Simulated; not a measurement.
CFNSi, SMILES `[C-]#[N+][Si]F` (charge 0, multiplicity 1).

Cartesian coordinates (Å):
```xyz
4

C     -1.8861    -0.1427     0.1870
N     -0.7272     0.0179     0.0528
Si     0.8647     0.7141    -0.2594
F      1.7486    -0.5894     0.0196
```
Charge 0, spin multiplicity 1.

### Question
Give the natural occupations of the active orbitals, the CASSCF energy and the corrected energy for the program with frozen-core SC-NEVPT2@CASSCF(2e,2o)/cc-pVTZ // PBE0-D3(BJ)/def2-TZVP.

### Answer

```
Property                    Value
-------------------  ------------
natural occupations    1.91, 0.09
CASSCF energy        -480.8260 Ha
corrected energy     -481.4622 Ha
```
